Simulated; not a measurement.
C2H3O, doublet, geometry from GFN2-xTB; CCSD/3-21G.

Starting point, a job that works:

The program was given this input:
Input:
```yaml
crystal:
  periodic: [false, false, false]
  atoms:
    - {symbol: C, position_ang: [0.01087352, 0.76232142, -0.35451736]}
    - {symbol: O, position_ang: [0.03604346, 0.06301074, 0.80368470]}
    - {symbol: C, position_ang: [0.04678985, -0.68289431, -0.41305190]}
    - {symbol: H, position_ang: [-0.76746590, 1.46394712, -0.59035908]}
    - {symbol: H, position_ang: [-0.84981573, -1.26718433, -0.59441867]}
    - {symbol: H, position_ang: [0.98295372, -1.17741137, -0.63928419]}
basis:
  gaussian:
    orbitals: 3-21G.json
magnetization: {spin_polarized: true, initial_magnetization: 1}
correlation: {method: ccsd}
```
The basis file holds 3-21G in the JSON format of the Basis Set Exchange.

It converges to -151.65585 Eh.

Edit:
```diff
     orbitals: 3-21G.json
-magnetization: {spin_polarized: true, initial_magnetization: 1}
 correlation: {method: ccsd}
```

Question: What does the program do after this edit?

Answer: The magnetization block was left out for an open shell. The run ends without an error and gives nearly the same energy, 31.5 µEh from the correct input's -151.65585 Eh.

Edit:
```diff
 correlation: {method: ccsd}
+accuracy: tight
```

Question: Predict the outcome of the edited job.

Answer: accuracy has a value that isn't offered. The program stops before any SCF cycle: `Error: YAML parse error: error: line 15 column 1: unknown variant 'tight', expected one of low, medium, high`.

Edit:
Input:
```diff
   atoms:
-    - {symbol: C, position_ang: [0.01087352, 0.76232142, -0.35451736]}
-    - {symbol: O, position_ang: [0.03604346, 0.06301074, 0.80368470]}
-    - {symbol: C, position_ang: [0.04678985, -0.68289431, -0.41305190]}
-    - {symbol: H, position_ang: [-0.76746590, 1.46394712, -0.59035908]}
-    - {symbol: H, position_ang: [-0.84981573, -1.26718433, -0.59441867]}
-    - {symbol: H, position_ang: [0.98295372, -1.17741137, -0.63928419]}
+    - {symbol: C, position_ang: [0.02054797, 1.44057870, -0.66994072]}
+    - {symbol: O, position_ang: [0.06811227, 0.11907304, 1.51874397]}
+    - {symbol: C, position_ang: [0.08842000, -1.29048322, -0.78055497]}
+    - {symbol: H, position_ang: [-1.45030036, 2.76645912, -1.11561698]}
+    - {symbol: H, position_ang: [-1.60591899, -2.39463133, -1.12328849]}
+    - {symbol: H, position_ang: [1.85751332, -2.22498503, -1.20807203]}
 basis:
```

Question: Predict the outcome of the edited job.

Answer: Coordinates in bohr were typed under position_ang. The run ends without an error, but with the wrong result: -151.05637 Eh against -151.65585 Eh for the correct input (376.2 kcal/mol). Signs: <S^2> 4.18 in place of 0.76.

Edit:
Input:
```diff
-    - {symbol: H, position_ang: [0.98295372, -1.17741137, -0.63928419]}
+    - {symbol: H, position_ang: [0.32763901, -0.83124943, -0.48092159]}
 basis:
```

Question: Predict the outcome of the edited job.

Answer: Two atoms were placed far too close. The run ends without an error, but with the wrong result: -148.66092 Eh against -151.65585 Eh for the correct input (2.99 Eh).
